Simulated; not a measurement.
Program: an electronic-structure code.

The input (input.yaml):

```yaml
crystal:
  periodic: [false, false, false]
  atoms:
    - { symbol: F, position_ang: [-0.931065, 1.775709, 0.564533] }
    - { symbol: B, position_ang: [-0.209551, 1.355525, -0.495122] }
    - { symbol: C, position_ang: [0.328857, -0.079989, -0.555848] }
    - { symbol: Si, position_ang: [0.058211, -1.24405, 0.70184] }
    - { symbol: H, position_ang: [-0.021589, 2.179532, -1.377977] }
    - { symbol: H, position_ang: [0.916881, -0.399825, -1.433297] }
    - { symbol: H, position_ang: [-0.720821, -0.93838, 1.940362] }
    - { symbol: H, position_ang: [-0.781065, 1.875709, 0.564533] }
basis:
  gaussian: { orbitals: def2-SVP }
hamiltonian:
  xc: pbe
  dispersion: d4
neb:
  order_check: false
  images: 7
  f_tol: 0.05
  max_iterations: 8
  final_atoms:
    - { symbol: F, position_ang: [-0.07355881, 2.26672654, -1.34557325] }
    - { symbol: B, position_ang: [-0.24387948, 1.31769424, -0.40708789] }
    - { symbol: C, position_ang: [0.34626228, -0.08324454, -0.58597078] }
    - { symbol: Si, position_ang: [0.07049197, -1.23885438, 0.67549136] }
    - { symbol: H, position_ang: [-0.89015361, 1.64106562, 0.58168561] }
    - { symbol: H, position_ang: [0.92851708, -0.35984047, -1.48216876] }
    - { symbol: H, position_ang: [-0.71270144, -0.8933763, 1.90146848] }
    - { symbol: H, position_ang: [0.575023, -2.6501697, 0.66216523] }
  initial_path: idpp
```

Command:

```bash
$ dft run input.yaml --threads 1 --pin off --max-ram 2048MiB --backend cpu --events-out ev --progress --plain --runs-dir out
```

Problem. Is this a sound run?

Solution. The last atom was typed 0.18 Å from the first. The program accepted the input, but its numbers aren't properties of this system. The run was cut off at its time limit.

```
WARN: NEB end point (image 0): max|allowed force component| = 2.514e3 eV/Å (the criterion of neb.relax_end_points is 1.000e-2). That is over neb.f_tol: it is no minimum, so the barrier can be far off. Relax it first
NEB end point (image 8): max|allowed force component| = 1.526e-2 eV/Å (the criterion of neb.relax_end_points is 1.000e-2)
NEB iter   1: max|band force component| = 6.454e0 eV/Å  barrier→ = 0.0000 eV  barrier← = 311.8854 eV  Δτ_max = 0.2000 Å  (527 SCF iters)
NEB iter   2: max|band force component| = 3.451e0 eV/Å  barrier→ = 0.0000 eV  barrier← = 311.8854 eV  Δτ_max = 0.2000 Å  (316 SCF iters)
NEB iter   3: max|band force component| = 3.381e0 eV/Å  barrier→ = 0.0000 eV  barrier← = 311.8854 eV  Δτ_max = 0.1028 Å  (283 SCF iters)
NEB iter   4: max|band force component| = 1.891e0 eV/Å  barrier→ = 0.0000 eV  barrier← = 311.8854 eV  Δτ_max = 0.1015 Å  (260 SCF iters)
NEB iter   5: max|band force component| = 1.478e0 eV/Å  barrier→ = 0.0000 eV  barrier← = 311.8854 eV  Δτ_max = 0.1019 Å  (260 SCF iters)
NEB iter   6: max|band force component| = 1.245e0 eV/Å  barrier→ = 0.0000 eV  barrier← = 311.8854 eV  Δτ_max = 0.0500 Å  (222 SCF iters)
Error: SIGTERM received: run cancelled behind 565 evaluations of the mean field
```

Run time: the PBE-D4/def2-SVP path search behind this (8 atoms in its input) was stopped at its time limit after 90 s of wall time on one thread of Arm Neoverse V2, with a peak memory of 0.14 GiB. The host was shared with other jobs. The program was a development build.
